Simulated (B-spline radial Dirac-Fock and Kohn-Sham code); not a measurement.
# Form factor and incoherent scattering function of Ba⁴²⁺

System: the Ba⁴²⁺ ion in the configuration [Ne] 3s2 3p2.

Level of theory: configuration-average Dirac-Fock orbitals; an atomic code on a B-spline grid. f₀ is the Fourier transform of the spherical electron density, S the Waller-Hartree incoherent function, and s = sin θ/λ.

```
s (Å⁻¹)      f₀       S
      0  14.000   0.000
   0.05  13.993   0.010
   0.06  13.989   0.014
   0.08  13.981   0.025
    0.1  13.971   0.039
   0.13  13.950   0.066
   0.16  13.925   0.100
    0.2  13.883   0.155
   0.26  13.804   0.260
   0.32  13.705   0.389
   0.41  13.522   0.624
   0.52  13.246   0.970
   0.65  12.857   1.442
   0.83  12.228   2.164
   1.04  11.412   3.030
   1.32  10.285   4.109
   1.67   8.964   5.241
   2.11   7.595   6.360
   2.66   6.338   7.493
   3.37   5.150   8.738
   4.25   3.943   9.999
   5.38   2.731  11.155
   6.79   1.829  12.024
```

f₀ starts at the number of electrons, 14, and has fallen to half at s ≈ 2.37 Å⁻¹. The sum of ⟨r²⟩ over the electrons is 0.3993 bohr².

Values without a named source are computed, but for edge energies of neutral atoms, which are taken from tables.
